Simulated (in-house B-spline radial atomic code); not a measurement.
A run on neutral praseodymium (an excited or competing configuration) that did not converge. Method: scalar-relativistic (X2C) TPSSh, spin-polarised, spherical fractional occupations, exact exchange averaged over the configuration, Fermi nucleus of rms radius 4.8919 fm; computed with an all-electron radial atomic-structure program (B-spline basis).

Command:
```bash
python run_scf.py task.json out
```
Settings (nuclear radius in fm, mass in u):
```
Z                59
configuration    [Xe] 4f4 6s1
hamiltonian      x2c
method           tpssh
spin_polarised   True
nucleus          fermi
rms_radius       4.8919
atomic_mass      140.90766
speed_of_light   137.035999084
exact_exchange   averaged over the configuration
```

First and last ten iterations of the last attempt (damped for 15 steps, keeping 80 % of the old Fock matrix, then DIIS):
```
 iter        energy (Eh)    residual
    1       -9231.578418    1.72e-01
    2       -9230.568630    3.54e-01
    3       -9233.519210    2.21e-01
    4       -9234.960223    1.44e-01
    5       -9235.624109    9.32e-02
    6       -9235.912203    5.61e-02
    7       -9236.030178    3.02e-02
    8       -9236.076540    2.10e-02
    9       -9236.095339    1.48e-02
   10       -9236.104546    1.11e-02
  111       -9231.726052    1.67e-01
  112       -9231.709996    1.68e-01
  113       -9231.731857    1.66e-01
  114       -9231.723875    1.66e-01
  115       -9231.724050    1.66e-01
  116       -9231.735497    1.66e-01
  117       -9236.078112    1.86e-02
  118       -9236.069220    2.06e-02
  119       -9231.815832    1.70e-01
  120       -9231.608395    1.71e-01
 not converged after 120 iterations
```

The smallest residual met was 3.6e-03; the threshold is about 6e-07. No energy from this run should be used. Run time, properties included: 6.6 s on 1 thread of Intel(R) Xeon(R) Platinum 8488C, with other jobs on the host.
